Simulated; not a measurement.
Results of a calculation; reference values are marked as such.
Species: the gallium ion Ga3+. Configuration: [Ar] 3d9 4f1 (not the ground configuration). Code: a radial shooting solver on a logarithmic mesh with Libxc functionals. Model: Dirac Kohn-Sham, PW91, spin-unpolarised, spherical densities, finite nucleus; open shells fill j = l - 1/2 first; Fermi nuclear charge, rms radius 3.9973 fm.

X-ray form factor f0, the Fourier transform of the density (f0(0) = 28):

sin(theta)/lambda (1/angstrom),f0 (electrons)
0.05,27.471
0.1,26.386
0.15,25.273
0.2,24.097
0.25,22.757
0.3,21.285
0.4,18.243
0.5,15.420
0.6,13.024
0.8,9.645
1,7.735
1.25,6.449
1.5,5.628
2,4.258

Cost: the calculation behind this took 0.14 s of wall time on one thread (processor not recorded).
